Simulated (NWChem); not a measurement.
```csv
,SMILES,formula,geometry optimised at
A,N#C/N=[CH]\[GeH3],C2H4GeN2,PBE-D3(BJ)/def2-SVP
B,O[Si@H](Cl)[GeH3],GeSiH5OCl,PBE0/def2-SVP
C,S[SiH](S)S,SiH4S3,PBE-D3(BJ)/def2-SVP
D,C#CC1CC1,C5H6,PBE0/def2-SVP
```

Rank by dipole moment, lowest first, as NWChem gives it at B97-2/6-31G*. Flexible species stand in one conformer each, which need not be the lowest.

D (0.87 D), B (1.81 D), C (2.59 D), A (4.62 D)
